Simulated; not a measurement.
The numbers below are computed, except where a source is named.
Species: Pu80+. Configuration: [Ne] 3s2 3p2.

Level of theory: scalar-relativistic Kohn-Sham, SCAN, spin-polarised, spherical densities, finite nucleus; open shells are filled with parallel spins first (spin-orbit coupling, left out, can overturn this in heavy ions); meta-GGA in the generalised Kohn-Sham scheme; Fermi nuclear charge, rms radius 5.8948 fm (a radial shooting solver on a logarithmic mesh with Libxc functionals).

Energy parts (eV):
part                       energy
total                  -565938.69
kinetic                 706967.50
electron-nucleus      -1308019.06
Hartree                  40961.06
exchange-correlation     -5848.19

Orbitals (lengths in bohr, moments of r in powers of bohr):
orbital  occ.  eigenvalue (eV)      <r^2>
1s up       1        -130079.7  0.0002461
1s down     1        -130067.2  0.0002461
2s up       1        -30534.43   0.003587
2s down     1        -30525.76   0.003586
2p up       3        -26517.54   0.003214
2p down     3        -26504.46   0.003213
3s up       1        -12324.23    0.02050
3s down     1        -12274.05    0.02052
3p up       2        -11162.51    0.02125

The highest occupied level is 3p up at -11162.5 eV. The density falls to 0.001 e/bohr^3 at r = 0.42 bohr. The electron density at the nucleus is 8.001e+06 e/bohr^3 (large components only). Summed over all electrons, <r^2> = 0.1105 bohr^2, which gives a Langevin (diamagnetic) susceptibility term of -0.0875 x 10^-6 cm^3/mol. The spin density at the nucleus is 62.3 e/bohr^3 (1s -354.8, 2s 260.1, 3s 157.0). For comparison, the ionisation energy in NIST's Atomic Spectra Database is 12060 eV (theoretical). In exact Kohn-Sham theory the highest level is minus the ionisation energy; the functional's error, spin-orbit coupling or QED terms that a run lacks, the filling of open shells and the uncertainty of a tabulated value can all part the two. Spin moment in Bohr magnetons: 2.

Empty levels of this run are not shown, since the potential may be unsettled where no density lies.

The calculation behind this needed 0.13 s of wall time on one thread (processor not recorded).
